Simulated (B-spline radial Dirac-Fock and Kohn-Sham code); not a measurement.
Compton profile of Lr¹⁷⁺

System: lawrencium as Lr¹⁷⁺ in the configuration [Xe] 4f14 5d10 5f6 6s2.

The run's input, task.json:

```json
{"items": [{
  "Z": 103,
  "q": 17,
  "cfg": [[1, 0, 2], [2, 0, 2], [2, 1, 6], [3, 0, 2], [3, 1, 6], [3, 2, 10], [4, 0, 2], [4, 1, 6], [4, 2, 10], [4, 3, 14], [5, 0, 2], [5, 1, 6], [5, 2, 10], [5, 3, 6], [6, 0, 2]],
  "A": 266,
  "rrms": 5.9465,
  "do": ["scatter"],
  "s": [0.0, 0.05, 0.1, 0.15, 0.2, 0.25, 0.3, 0.35, 0.4, 0.45, 0.5, 0.6, 0.7, 0.8, 0.9, 1.0, 1.1, 1.2, 1.4, 1.6, 1.8, 2.0, 2.5, 3.0, 3.5, 4.0, 5.0, 6.0],
  "pz": [0, 0.1, 0.2, 0.3, 0.4, 0.5, 0.6, 0.8, 1.0, 1.2, 1.4, 1.6, 1.8, 2.0, 2.5, 3.0, 4.0, 5.0, 7.0, 10.0, 15.0, 20.0, 30.0, 40.0, 60.0, 100.0],
  "hv_scatter": [1000, 2000, 20000, 30000, 50000, 100000, 200000, 500000]
}]}
```

Run with: `python xray_run.py task.json out`

The computed values come from a B-spline atomic structure program: the impulse approximation on Dirac-Fock densities. pz is in atomic units of momentum; subshell profiles are per electron, for a selection of subshells; open shells are spread over both j values by their weights.

```tsv
pz	J total	J 3s1/2	J 5p1/2	J 6s1/2
0	5.733	0.0491	0.119	0.328
0.2	5.713	0.0491	0.119	0.320
0.3	5.688	0.0491	0.119	0.310
0.4	5.655	0.0490	0.119	0.296
0.5	5.614	0.0490	0.119	0.279
0.6	5.567	0.0489	0.119	0.260
0.8	5.458	0.0487	0.119	0.218
1	5.339	0.0485	0.118	0.174
1.2	5.218	0.0483	0.117	0.134
1.4	5.100	0.0480	0.115	0.101
1.6	4.989	0.0476	0.113	0.0761
1.8	4.883	0.0473	0.109	0.0598
2	4.778	0.0468	0.105	0.0506
2.5	4.491	0.0456	0.0922	0.0451
3	4.138	0.0442	0.0756	0.0436
4	3.310	0.0407	0.0424	0.0245
5	2.610	0.0366	0.0205	0.00957
7	1.856	0.0278	0.0103	0.00665
10	1.244	0.0159	0.00742	0.00183
15	0.6422	0.00560	0.00128	0.000852
20	0.3724	0.00375	0.00105	0.000285
30	0.1546	0.00303	0.000248	8.67e-05
40	0.07633	0.00126	6.58e-05	4.85e-05
60	0.02566	0.000149	5.11e-05	4.61e-06
100	0.006495	9.80e-05	1.12e-05	2.35e-06
```

J(0) = 5.733. The 5d5/2 subshell gives the largest part, 11 %.

Mean momentum ⟨p⟩ by subshell (a.u.): 1s1/2 142, 2s1/2 50.0, 2p1/2 64.2, 2p3/2 47.3, 3s1/2 24.1, 3p1/2 28.6, 3p3/2 23.6, 3d3/2 28.3, 3d5/2 27.0, 4s1/2 13.0, 4p1/2 14.7, 4p3/2 12.6, 4d3/2 14.3, 4d5/2 13.8, 4f5/2 15.3, 4f7/2 15.0, 5s1/2 6.92, 5p1/2 7.48, 5p3/2 6.57, 5d3/2 6.97, 5d5/2 6.71, 5f5/2 6.60, 5f7/2 6.50, 6s1/2 3.88.
